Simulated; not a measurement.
`C=C=[C](F)[SnH3]` + `N[SiH3]` → `C=C=C(F)N[SiH3]` + `[SnH4]`  (substitution at a C–Sn bond)

Gas-phase electronic energies from the program, PBE0-D4/def2-TZVP geometries. CCSD(T)/CBS is the MP2 limit (def2-TZVPP, def2-QZVPP) plus CCSD(T) − MP2 in def2-TZVPP, frozen cores. This one scheme is used for every species. Functionals use def2-TZVPP. B3LYP here is the variant with VWN-RPA as its local correlation; programs differ in this. Elements past krypton have def2 core potentials. For Sn outer-core shells are correlated without core-valence functions, which leaves a few kJ/mol of doubt a bond. Each species was taken in one conformer, which may not be the lowest.

```tsv
level	ΔE (kJ/mol)	difference from CCSD(T)/CBS
PBE-D4	12.7	-14.4
r2SCAN-D4	13.4	-13.7
PBE0-D4	11.0	-16.1
B3LYP-D4	14.8	-12.3
ωB97X-V	14.0	-13.1
ωB97M-V	16.2	-10.9
B2PLYP	20.6	-6.5
HF/def2-TZVPP	15.7	-11.4
MP2/def2-TZVPP	23.7	-3.4
SCS-MP2/def2-TZVPP	23.4	-3.7
CCSD/def2-TZVPP	20.2	-6.9
HF/def2-QZVPP	16.5	-10.6
MP2/def2-QZVPP	27.7	0.6
SCS-MP2/def2-QZVPP	27.2	0.1
HF/CBS(def2)	16.7	-10.4
MP2/CBS(def2)	30.2	3.1
CCSD(T)/CBS	27.1	0
```

Largest T1 diagnostic among the species: 0.014.

In def2-TZVPP, CCSD(T) changes the Hartree–Fock value by +4.8 kJ/mol (the triples alone add +0.3 kJ/mol) and MP2 changes it by +7.9 kJ/mol. The D4 term adds −3.3 kJ/mol with B3LYP and −2.0 kJ/mol with PBE0; it sums over pairs of atoms, weighted by their polarisabilities, and B3LYP, whose exchange is more repulsive, gets the larger term.

CCSD(T)/CBS has its own doubt, a few kJ/mol and more with outer-core shells, so smaller differences from it don't rank the levels.

Wall times of runs on species here (5 to 12 atoms): PBE-D4/def2-TZVPP single point (4 runs), 0.65 to 3.2 s each; B97M-V/def2-TZVPP single point (2 runs), 2 to 2.1 s each; PBE0-D4/def2-TZVP vibrational analysis (2 runs), 15 to 22 s each; CCSD(T)/def2-TZVPP single point (4 runs), 3.6 s to 5.9 min each. They ran on 2 to 4 threads of various AMD EPYC and Arm Neoverse processors. The hosts were shared with other jobs. The program was a development build.
